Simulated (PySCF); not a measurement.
Order these species by their calculated properties.

Species are written as SMILES; each is one conformer at its optimised geometry, gas phase (atoms past krypton carry core potentials, spin–orbit coupling is left out); the electronic structure was computed with PySCF and density fitting.

Dipoles, sizes and rotational constants follow the conformer. The torsions of the flexible species, by atom-mapped SMILES:
- `[CH2:1]=[CH:2][c:3]1[cH:4][cH:5][cH:6][c:7]([Cl:8])[cH:9]1`: C1–C2–C3–C4 180°
- `[CH3:1][Si@@H:2]([N-:3][SiH3:4])[O:5][SiH3:6]`: C1–Si2–N3–Si4 -71°, C1–Si2–O5–Si6 -126°
- `[CH3:1][C:2]([CH3:3])([CH3:4])[C:5](=[Se:6])[C:7]([CH3:8])([CH3:9])[CH3:10]`: C1–C2–C5–Se6 -135°, C2–C5–C7–C8 38°

(1) Rank by HOMO–LUMO gap, lowest first (B3LYP/def2-SVPD at PBE0-D3(BJ)/def2-SVP geometries).
A. `FC1=C[Si@@H](Cl)C=C[Si@@H]1Br`
B. `N#[C][Ge]([Cl])([Cl])[Cl]`
C. `C=CC1=CC=CC(Cl)=C1`
D. `[SeH2]`

(2) By how much do the two ends of that ranking differ?

(3) Rank by lowest singlet excitation, highest first (TDDFT B3LYP/def2-SVPD at PBE0-D3(BJ)/def2-SVP geometries).
A. 3-chlorostyrene (`C=CC1=CC=CC(Cl)=C1`)
B. Ge(CN)Cl3 (`N#[C][Ge]([Cl])([Cl])[Cl]`)
C. `[O+]#[C-]->[Mo](<-[C-]#[O+])(<-[C-]#[O+])(<-[C-]#[O+])(<-[C-]#[O+])<-[C-]#[O+]` (Mo(CO)6)
D. SeH2 (`[SeH2]`)

(4) Give the two extremes of that set as wavelengths.

(5) Rank by smallest rotational constant, highest first (PBE0-D3(BJ)/def2-SVP).
A. `[SeH2]`
B. `CC(C)(C)C(=[Se])C(C)(C)C`
C. `C[Si@@H]([N-][SiH3])O[SiH3]`
D. `C=Cc1cccc(Cl)c1`
E. `[O-]C(F)(F)F`

(6) By how much do the two ends of that ranking differ?

(7) Rank by electronic spatial extent ⟨r²⟩ about the centre of nuclear charge, lowest first (B3LYP/def2-SVPD at PBE0-D3(BJ)/def2-SVP geometries).
A. `FC1=C[Si@@H](Cl)C=C[Si@@H]1Br`
B. `C=Cc1cccc(Cl)c1`
C. `N#[C][Ge]([Cl])([Cl])[Cl]`
D. `[H][Se][H]`

(8) By how much do the two ends of that ranking differ?

(9) Rank by dipole moment, highest first (B3LYP/def2-SVPD at PBE0-D3(BJ)/def2-SVP geometries).
A. `[O+]#[C-]->[Mo](<-[C-]#[O+])(<-[C-]#[O+])(<-[C-]#[O+])(<-[C-]#[O+])<-[C-]#[O+]`
B. `FC1=C[Si@@H](Cl)C=C[Si@@H]1Br`
C. `[SeH2]`
D. `c1(cc(Cl)ccc1)C=C`
E. `N#[C][Ge]([Cl])([Cl])[Cl]`

(10) By how much do the two ends of that ranking differ?

(11) Rank by lowest triplet excitation (Tamm–Dancoff), lowest first (TDA B3LYP/def2-SVPD at PBE0-D3(BJ)/def2-SVP geometries).
A. Ge(CN)Cl3, `[C](#N)[Ge]([Cl])([Cl])[Cl]`
B. SeH2, `[SeH2]`
C. Mo(CO)6, `[O+]#[C-]->[Mo](<-[C-]#[O+])(<-[C-]#[O+])(<-[C-]#[O+])(<-[C-]#[O+])<-[C-]#[O+]`
D. 3-chlorostyrene, `Clc1cc(ccc1)C=C`

Answers

(1) C (5.02 eV), A (5.78 eV), D (6.45 eV), B (7.07 eV).

(2) By 2.05 eV, between `N#[C][Ge]([Cl])([Cl])[Cl]` and `C=Cc1cccc(Cl)c1`.

(3) B (5.93 eV), D (5.23 eV), A (4.54 eV), C (3.75 eV).

(4) `[O+]#[C-]->[Mo](<-[C-]#[O+])(<-[C-]#[O+])(<-[C-]#[O+])(<-[C-]#[O+])<-[C-]#[O+]`: 331 nm; `N#[C][Ge]([Cl])([Cl])[Cl]`: 209 nm.

(5) A (117.523 GHz), E (5.577 GHz), C (0.888 GHz), D (0.679 GHz), B (0.608 GHz).

(6) By 116.915 GHz, between `[H][Se][H]` and `CC(C)(C)C(=[Se])C(C)(C)C`.

(7) D (59 bohr²), C (1287 bohr²), B (1582 bohr²), A (3213 bohr²).

(8) By 3154 bohr², between `FC1=C[Si@@H](Cl)C=C[Si@@H]1Br` and `[H][Se][H]`.

(9) E (2.09 D), D (1.74 D), B (1.51 D), C (0.67 D), A (0.00 D).

(10) By 2.09 D, between `N#[C][Ge]([Cl])([Cl])[Cl]` and `[O+]#[C-]->[Mo](<-[C-]#[O+])(<-[C-]#[O+])(<-[C-]#[O+])(<-[C-]#[O+])<-[C-]#[O+]`.

(11) D (3.15 eV), C (3.57 eV), B (4.76 eV), A (5.53 eV).

Wall times: PBE0-D3(BJ)/def2-SVP geometry optimisation (5 runs, 3 to 28 atoms), 1.9 s to 9.6 min each; TDDFT B3LYP/def2-SVPD (5 runs, 3 to 16 atoms), 1 s to 3.8 min each. They ran on one thread of AMD EPYC or Intel Xeon Platinum 8259CL (where recorded). This isn't a like-for-like benchmark. Some hosts were shared, so the times are rough.
